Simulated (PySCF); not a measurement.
Members of one family of related compounds. The calculation used TDDFT wB97X-D/def2-SVPD, vertical, gas phase, core orbitals frozen in the response in PySCF 2.14.0, density-fitted response routines. Geometries: PBE0-D3(BJ)/def2-SVP; one conformer of each isolated species. Triplets are in the Tamm–Dancoff approximation. 'Strongest' means the level of largest summed f among the lowest 10 singlets; it needn't be the same kind of state in each. Atoms past krypton carry core potentials; spin–orbit coupling is left out.

Question: Rank by computed HOMO–LUMO gap, lowest first.
A. `[SiH3]B(Cl)Cl`
B. `FC(F)(F)B(Cl)Cl`
C. `ClB(Cl)Br`
D. `CSB(Cl)Cl`
E. `ClB(O)Cl`
F. `[SiH3]CB(Cl)Cl`
G. `ClB(Cl)I`
H. `ClB(Cl)c1ccccc1`

Answer: H (9.03 eV), G (9.37 eV), A (9.85 eV), D (10.18 eV), C (10.42 eV), B (11.07 eV), F (11.31 eV), E (12.28 eV).

```tsv
SMILES	gap (eV)	f (S1)	T1 (eV)	strongest (eV)	α (au)	HOMO (eV)	S1 mainly
ClB(Cl)c1ccccc1	9.03	0.021	3.74	6.70	110.1	-9.52	H→L (84%)
ClB(Cl)I	9.37	0.000	4.54	5.43	75.9	-9.72	H→L (99%)
[SiH3]B(Cl)Cl	9.85	0.005	4.08	8.63	70.8	-10.34	H→L (98%)
CSB(Cl)Cl	10.18	0.199	4.67	5.88	74.3	-9.67	H→L (96%)
ClB(Cl)Br	10.42	0.000	5.28	6.46	61.8	-10.61	H→L (99%)
FC(F)(F)B(Cl)Cl	11.07	0.000	5.46	6.94	54.6	-11.77	H→L (99%)
[SiH3]CB(Cl)Cl	11.31	0.000	5.94	7.31	80.3	-10.92	H→L (50%)
OB(Cl)Cl	12.28	0.000	7.02	9.11	45.0	-11.07	H→L+1 (99%)
```

H and L stand for HOMO and LUMO.

- `ClB(Cl)c1ccccc1`: Löwdin shares by element: HOMO carbon 81% or more (atoms not listed hold the other 19%); LUMO boron 26%, carbon 25% or more, chlorine 9% or more (atoms not listed hold the other 39%).
- `ClB(Cl)I`: Löwdin shares by element: HOMO iodine 81%, chlorine 13%, boron 5%; LUMO boron 47%, chlorine 35%, iodine 18%.
- `[SiH3]B(Cl)Cl`: Löwdin shares by element: HOMO chlorine 44%, silicon 24%, boron 22%; LUMO boron 46%, chlorine 34%, silicon 13%.
- `CSB(Cl)Cl`: Löwdin shares by element: HOMO sulfur 61%, boron 11%, carbon 10%, chlorine 8% or more; LUMO boron 42%, chlorine 33%, sulfur 21%.
- `ClB(Cl)Br`: Löwdin shares by element: HOMO bromine 66%, chlorine 32%; LUMO boron 46%, chlorine 36%, bromine 18%.
- `FC(F)(F)B(Cl)Cl`: Löwdin shares by element: HOMO chlorine 92%, boron 4%; LUMO boron 47%, chlorine 37%, carbon 8%.
- `[SiH3]CB(Cl)Cl`: Löwdin shares by element: HOMO (one of a set within 0.03 eV) chlorine 66%, carbon 14%, boron 8%; LUMO boron 40%, chlorine 33%, carbon 12% (atoms not listed hold the other 15%).
- `OB(Cl)Cl`: Löwdin shares by element: HOMO chlorine 94%; LUMO boron 56%, oxygen 14%, chlorine 13% or more, hydrogen 9%.

Timing: 8 timed runs behind this (TDDFT wB97X-D/def2-SVPD; inputs of 4 to 14 atoms) took 5.5 s to 6.6 min of wall time each (median 17 s), on one thread of Arm Neoverse V2 or Intel Xeon at 2.5 GHz (where recorded). Some hosts were shared with other jobs.
